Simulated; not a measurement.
Reactions of `O=CC1CO1`.

Computed with an electronic-structure code on PBE0-D4/def2-TZVP structures; ΔE is electronic, products minus reactants. CCSD(T)/CBS is the MP2 limit (def2-TZVPP, def2-QZVPP) plus CCSD(T) − MP2 in def2-TZVPP, frozen cores. This one scheme is used for every species. For Ge outer-core shells are correlated without core-valence functions, which leaves a few kJ/mol of doubt a bond. Scalar relativity is left out up to krypton. One conformer a species, not always the lowest.

```json
{"reaction": "`O=CC1CO1` + `BCl` → `ClBC1CO1` + `C=O`", "MP2/CBS(def2) (kJ/mol)": "-12"}
{"reaction": "`O=CC1CO1` + `BCl` → `O=CBCl` + `C1CO1`", "MP2/CBS(def2) (kJ/mol)": "15"}
{"reaction": "`O=CC1CO1` + `COCO` → `COCOC=O` + `C1CO1`", "MP2/CBS(def2) (kJ/mol)": "-27"}
{"reaction": "`O=CC1CO1` + `[OH][GeH3]` → `[GeH3][O]C1CO1` + `C=O`", "MP2/CBS(def2) (kJ/mol)": "61"}
```

Q: Give the CCSD(T)/CBS values in the same order. (An estimate is asked.)

A: the program gave: -11, 13, -28, 55 kJ/mol.

Largest T1 diagnostic: 0.016, for `O=CBCl`.

Wall-clock times of runs on species here: PBE0-D4/def2-TZVP vibrational analysis (8 runs), 3.1 s to 3.2 min each. They ran on 2 to 4 threads of various Arm Neoverse and Intel Xeon processors (where recorded). Some shared hosts; development build.
